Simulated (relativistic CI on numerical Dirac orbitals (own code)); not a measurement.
# Pu⁷⁺: N4,5 absorption edge

Computed with this model: Dirac-Coulomb-Breit CI, separate exchange-only KLI orbitals for each configuration, model QED (radiative potential, 1s self-energy scaled to tabulated hydrogen-like ionisation energies), valence Slater integrals scaled by 0.7, multiplet model of core-to-valence dipole absorption; configurations [Rn] 5f → [Kr] 4d9 4f14 5s2 5p6 5d10 5f2 6s2 6p6; 300 K; Lorentzian 4.5 eV and Gaussian 0.5 eV FWHM. Energies are those of the free ion, without screening or charge transfer. The configuration is assumed, with all valence electrons in the open shell; the free ion's ground configuration is another. The branching ratio is the share of the lower-energy edge in the whole absorption, uncertain by about 0.02 where the edges overlap. S is read from ⟨S²⟩ = S(S + 1).

free ion: ground-state S = 0.50, centroid 829.31 eV, branching ratio 0.687. Peaks (eV, height): 815.0 (100), 861.0 (45).

The statistical ratio of this edge is 3/5 = 0.600. Values above it arise where the holes sit mainly in the j = l + 1/2 valence subshell or the ground state has high spin; values below it where core-valence Coulomb terms move weight to the upper edge, as in nearly empty shells. At deep edges of heavy elements the radial integrals of the two core levels differ, which raises the baseline.

Strongest unbroadened transitions for free ion:

```csv
Energy (eV),Relative strength
813.61,23.0
814.18,22.6
814.43,7.4
814.59,4.7
814.63,87.7
814.89,38.3
815.04,100.0
815.53,9.1
815.70,30.7
815.86,40.4
860.39,56.8
860.46,37.0
861.01,19.7
861.37,32.3
861.66,8.2
861.84,5.0
862.14,4.2
863.22,5.7
```
